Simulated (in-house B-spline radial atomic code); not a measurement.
# Removing one electron from the copernicium ion Cn⁶⁶⁺

Closed shell [Kr] 4d10. Computed with an all-electron radial atomic-structure program (B-spline basis): Koopmans values of Dirac-Hartree-Fock plus a diagonal self-energy, in second order or with its direct term screened (direct RPA, with the hole-particle interaction, or full time-dependent Hartree-Fock), linearised in energy; no-pair Dirac-Coulomb Hamiltonian, finite nucleus. Shifts add to the Koopmans value (the ΔSCF shift is orbital relaxation alone); the final value takes TDHF screening with Breit and QED.

The configuration is carried over from the isoelectronic series.

Command:
```bash
python run_mb.py task.json out
```
Settings (nuclear radius in fm, box in bohr, cutoff in hartree):
```
basis_form          2
Z                   112
core_configuration  [Kr] 4d10
rms_radius          6.07159
mass_number         285
speed_of_light      137.036
box_radius          2.097
lmax                7
intervals           55
virtual_cutoff      50176.0
```

Time taken, with all properties: 56 s on 1 thread of Intel(R) Xeon(R) 6975P-C, with other jobs on the host.

Energies in eV:

```
subshell  Koopmans  ΔSCF shift  second order  direct RPA  hole-particle   TDHF  Breit + QED    final
   4d5/2   4854.74      -1.674             ?           ?              ?      ?            ?        ?
   4d3/2   5008.00      -1.937         0.387       0.389          0.327  0.339       -6.040  5002.30
```

(1) What does the self-energy do to 4d5/2?

Answers

(1) It shifts the removal energy by 0.302 eV in second order, 0.379 with direct RPA, 0.317 with the hole-particle term and 0.327 with TDHF screening (quasi-particle weight 0.996); Breit and QED add -4.267 eV. The final value is 4850.80 eV.
